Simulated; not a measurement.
Consider the hydrogenolysis of a C–Te bond: `CC[Te]B(O)O` + H₂ → `CC` + `OB(O)[TeH]`.

Isolated molecules relaxed with PBE0-D4/def2-TZVP; ΔE leaves out vibrations. CCSD(T)/CBS adds triple-zeta CCSD(T) − MP2 to the extrapolated MP2 energy (def2 sets, frozen cores). This one scheme is used for every species. Functionals use def2-TZVPP. B3LYP here is the variant with VWN-RPA as its local correlation; programs differ in this. Elements past krypton have def2 core potentials. For Te outer-core shells are correlated without core-valence functions, which leaves a few kJ/mol of doubt a bond. One conformer a species, not always the lowest.

```tsv
level	ΔE (kcal/mol)	difference from CCSD(T)/CBS
PBE-D4	-11.3	-0.8
r2SCAN-D4	-12.5	-2.0
PBE0-D4	-12.8	-2.3
B3LYP-D4	-12.4	-1.9
ωB97X-V	-13.0	-2.5
ωB97M-V	-12.7	-2.2
B2PLYP	-13.7	-3.2
PBE	-13.7	-3.2
r2SCAN	-13.2	-2.7
PBE0	-14.9	-4.4
B3LYP	-16.1	-5.6
HF/def2-TZVPP	-20.4	-9.9
MP2/def2-TZVPP	-9.2	1.3
SCS-MP2/def2-TZVPP	-11.1	-0.6
CCSD/def2-TZVPP	-13.4	-2.9
CCSD(T)/def2-TZVPP	-11.6	-1.1
HF/def2-QZVPP	-20.4	-9.9
MP2/def2-QZVPP	-8.6	1.9
SCS-MP2/def2-QZVPP	-10.6	-0.1
HF/CBS(def2)	-20.4	-9.9
MP2/CBS(def2)	-8.1	2.4
CCSD/CBS(def2)	-12.3	-1.8
CCSD(T)/CBS	-10.5	0
```

Largest T1 diagnostic among the species: 0.012.

In def2-TZVPP, CCSD(T) changes the Hartree–Fock value by +8.8 kcal/mol (the triples alone add +1.8 kcal/mol) and MP2 changes it by +11.2 kcal/mol. From PBE to PBE0 (25 % exact exchange), in def2-TZVPP and without D4, ΔE moves by −1.2 kcal/mol. The D4 term adds +3.8 kcal/mol with B3LYP and +2.1 kcal/mol with PBE0; it sums over pairs of atoms, weighted by their polarisabilities, and B3LYP, whose exchange is more repulsive, gets the larger term.

CCSD(T)/CBS has its own doubt, a few kJ/mol and more with outer-core shells, so smaller differences from it don't rank the levels.

Wall times of runs on species here (2 to 13 atoms): PBE-D4/def2-TZVPP single point (4 runs), 0.1 to 8.5 s each on 2 threads, plus one NVIDIA H100 GPU for one of the runs; CCSD(T)/def2-QZVPP single point (2 runs), 0.15 s to 4.8 min each on 2 threads. The processor was AMD EPYC 7R13 (where recorded). Some hosts and some GPUs were shared, and the program was a development build.
